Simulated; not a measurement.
Computed with an electronic-structure code on PBE0-D4/def2-TZVP structures; ΔE is electronic, products minus reactants. CBS: MP2 limit from def2 TZ/QZ plus the TZ coupled-cluster correction, frozen cores. This one scheme is used for every species. DFT in def2-TZVPP. One conformer a species, not always the lowest.

`C#CBO` + `NCS` → `C#CSCN` + `BO`  (substitution at a C–B bond)

`C#CBO`:

```xyz
7

C     0.333    1.732    0.441
C     0.126    0.642   -0.032
B    -0.136   -0.735   -0.643
O    -0.357   -1.818    0.133
H     0.517    2.697    0.854
H    -0.153   -0.897   -1.826
H    -0.330   -1.620    1.074
```

`NCS`:

Cartesian coordinates in Å:
```
N -1.109 -0.247 0.074
C 0.329 -0.382 0.040
S 1.088 0.558 -1.308
H -1.503 -0.843 0.793
H -1.378 0.707 0.279
H 0.577 -1.423 -0.174
H 0.852 -0.106 0.964
H 1.144 1.736 -0.667
```

`C#CSCN`:

Cartesian coordinates in Å:
```
C 0.840 2.075 1.003
C 0.569 0.914 1.188
S 0.216 -0.702 1.430
C -0.764 -1.013 -0.128
N -0.107 -0.777 -1.360
H 1.073 3.104 0.864
H -1.047 -2.062 -0.028
H -1.659 -0.396 -0.050
H 0.150 0.197 -1.459
H 0.728 -1.339 -1.459
```

`BO`:

Z-matrix (Å, degrees):
```
B
O 1 1.348
H 1 1.196 2 116.8
H 1 1.202 2 120.7 3 -180.0
H 2 0.961 1 113.5 3 180.0
```

```tsv
level	ΔE (kJ/mol)
r2SCAN0-D4	55.2
SCS-MP2/def2-TZVPP	57.4
```

What does CCSD(T)/CBS give? (Best estimate.)

The calculation gave: +61.9 kJ/mol. The listed levels differ from it by -6.7, -4.5 kJ/mol.

Largest T1 diagnostic among the species: 0.015.

From PBE to PBE0 (25 % exact exchange), in def2-TZVPP and without D4, ΔE moves by +5.5 kJ/mol. In def2-TZVPP, CCSD(T) changes the Hartree–Fock value by −12.2 kJ/mol (the triples alone add −4.4 kJ/mol) and MP2 changes it by −19.3 kJ/mol. The D4 term adds −5.1 kJ/mol with B3LYP and −2.9 kJ/mol with PBE0; it sums over pairs of atoms, weighted by their polarisabilities, and B3LYP, whose exchange is more repulsive, gets the larger term.

B3LYP here is the variant with VWN-RPA as its local correlation; programs differ in this.

CCSD(T)/CBS has its own doubt, a few kJ/mol and more with outer-core shells, so smaller differences from it don't rank the levels.

Wall times of runs on species here (5 to 10 atoms): PBE0-D4/def2-TZVPP single point (4 runs), 0.65 to 3 s each; r2SCAN0-D4/def2-TZVPP single point (4 runs), 1.3 to 4.8 s each; PBE0-D4/def2-TZVP relaxation (4 runs), 3.9 to 34 s each; CCSD(T)/def2-TZVPP single point (4 runs), 2.5 to 82 s each; PBE0-D4/def2-TZVP vibrational analysis (4 runs), 13 s to 2.4 min each. They ran on 2 to 4 threads of Arm Neoverse V2 (where recorded). Some hosts were shared, and the program was a development build.
